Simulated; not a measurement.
Reactions of CH₆NPSi (`C[SiH]1NP1`).

Program: an electronic-structure code. Geometries: PBE0-D4/def2-TZVP. ΔE: electronic, gas phase. CBS: MP2 limit from def2 TZ/QZ plus the TZ coupled-cluster correction, frozen cores. This one scheme is used for every species. Triplets are unrestricted, without spin–orbit coupling. def2 core potentials past Kr. For W outer-core shells are correlated without core-valence functions, which leaves a few kJ/mol of doubt a bond. One conformer a species, not always the lowest.

Task: Order these by ΔE at CCSD(T)/CBS, lowest first. (Estimate.)
A. `C[SiH]1NP1` → `PN1C[SiH2]1`
B. `C[SiH]1NP1` → `[CH2]` (triplet) + `N1[SiH2]P1`
C. `C[SiH]1NP1` + H₂O → `O[SiH]1NP1` + CH₄
D. `C[SiH]1NP1` + NH₃ → `N[SiH]1NP1` + CH₄
E. `C[SiH]1NP1` → `C1NP[SiH2]1`
F. `C[SiH]1NP1` + H₂ → `N1[SiH2]P1` + CH₄
G. `C[SiH]1NP1` + `S[SiH]1CC1` → `CS[SiH]1CC1` + `N1[SiH2]P1`
H. `C[SiH]1NP1` + `[O]=[W]([OH])([F])=[S]` → `C[O][W](=[O])([F])=[S]` + `N1[SiH2]P1`

Result: C (-102.0 kJ/mol), D (-61.3 kJ/mol), F (-16.4 kJ/mol), G (+63.7 kJ/mol), E (+82.4 kJ/mol), H (+91.6 kJ/mol), A (+126.9 kJ/mol), B (+486.7 kJ/mol).

Largest T1 diagnostic: 0.023, for `[O]=[W]([OH])([F])=[S]`.

Wall times of runs on species here (2 to 13 atoms): PBE0-D4/def2-TZVP relaxation (15 runs), 0.15 s to 3.2 min each; PBE0-D4/def2-TZVP vibrational analysis (15 runs), 0.15 s to 4.8 min each. They ran on 2 to 4 threads of various AMD EPYC, Arm Neoverse and Intel Xeon processors (where recorded). Some hosts were shared, so the times are rough. The program was a development build.
